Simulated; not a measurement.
Values are calculated unless marked as measured or tabulated.
All-electron atom: Pu XIV in [Hg] 6p1.

Code: a radial shooting solver on a logarithmic mesh with Libxc functionals. Model: scalar-relativistic Kohn-Sham, LDA (Slater exchange, VWN5 correlation), spin-polarised, spherical densities, finite nucleus; open shells are filled with parallel spins first (spin-orbit coupling, left out, can overturn this in heavy ions); Fermi nuclear charge, rms radius 5.8948 fm.

Energy parts (eV):
| part | energy |
|---|---|
| total | -802495.72 |
| kinetic | 950948.21 |
| electron-nucleus | -2020251.85 |
| Hartree | 279531.11 |
| exchange-correlation | -12723.19 |

Orbitals (lengths in bohr, moments of r in powers of bohr; r(max) is where P^2 peaks):
| orbital | occ. | eigenvalue (eV) | r(max) | <r^4> | <r> |
|---|---|---|---|---|---|
| 1s up | 1 | -122310.5 | 0.007824 | 1.751e-07 | 0.01323 |
| 1s down | 1 | -122310.4 | 0.007824 | 1.751e-07 | 0.01323 |
| 2s up | 1 | -23244.64 | 0.04676 | 0.00002372 | 0.05553 |
| 2s down | 1 | -23244.60 | 0.04676 | 0.00002372 | 0.05553 |
| 2p up | 3 | -19226.97 | 0.04017 | 0.00002201 | 0.05201 |
| 2p down | 3 | -19226.90 | 0.04017 | 0.00002201 | 0.05201 |
| 3s up | 1 | -6078.089 | 0.1325 | 0.0008352 | 0.1433 |
| 3s down | 1 | -6078.035 | 0.1325 | 0.0008352 | 0.1433 |
| 3p up | 3 | -4968.055 | 0.1357 | 0.001010 | 0.1479 |
| 3p down | 3 | -4967.997 | 0.1358 | 0.001010 | 0.1479 |
| 3d up | 5 | -4031.561 | 0.1110 | 0.0007813 | 0.1347 |
| 3d down | 5 | -4031.506 | 0.1110 | 0.0007813 | 0.1347 |
| 4s up | 1 | -1731.902 | 0.2945 | 0.01665 | 0.3094 |
| 4s down | 1 | -1731.822 | 0.2945 | 0.01665 | 0.3094 |
| 4p up | 3 | -1368.950 | 0.3157 | 0.02331 | 0.3340 |
| 4p down | 3 | -1368.864 | 0.3157 | 0.02331 | 0.3340 |
| 4d up | 5 | -1013.492 | 0.3184 | 0.02898 | 0.3458 |
| 4d down | 5 | -1013.400 | 0.3184 | 0.02897 | 0.3458 |
| 4f up | 7 | -640.9717 | 0.2747 | 0.03177 | 0.3393 |
| 4f down | 7 | -640.8796 | 0.2747 | 0.03176 | 0.3393 |
| 5s up | 1 | -555.5251 | 0.6059 | 0.2790 | 0.6336 |
| 5s down | 1 | -555.3314 | 0.6060 | 0.2787 | 0.6335 |
| 5p up | 3 | -439.4733 | 0.6721 | 0.4440 | 0.7086 |
| 5p down | 3 | -439.2476 | 0.6721 | 0.4428 | 0.7082 |
| 5d up | 5 | -318.5433 | 0.7497 | 0.7810 | 0.8072 |
| 5d down | 5 | -318.2027 | 0.7495 | 0.7754 | 0.8060 |
| 6s up | 1 | -238.4784 | 1.199 | 3.766 | 1.230 |
| 6s down | 1 | -237.2642 | 1.196 | 3.743 | 1.227 |
| 6p up | 1 | -199.8455 | 1.353 | 6.041 | 1.383 |
| 6p down | 0 | -198.4421 | 1.351 | 6.036 | 1.382 |

The highest occupied level is 6p up at -199.85 eV. Summed over all electrons, <r^2> = 21.73 bohr^2, which gives a Langevin (diamagnetic) susceptibility term of -17.2 x 10^-6 cm^3/mol. Spin moment in Bohr magnetons: 1. For comparison, the ionisation energy in NIST's Atomic Spectra Database is 219 eV (theoretical). In exact Kohn-Sham theory the highest level is minus the ionisation energy; the functional's error, spin-orbit coupling or QED terms that a run lacks, the filling of open shells and the uncertainty of a tabulated value can all part the two. The electron density at the nucleus is 7.991e+06 e/bohr^3 (large components only).

The run behind this needed 0.32 s of wall time on one thread (processor not recorded).
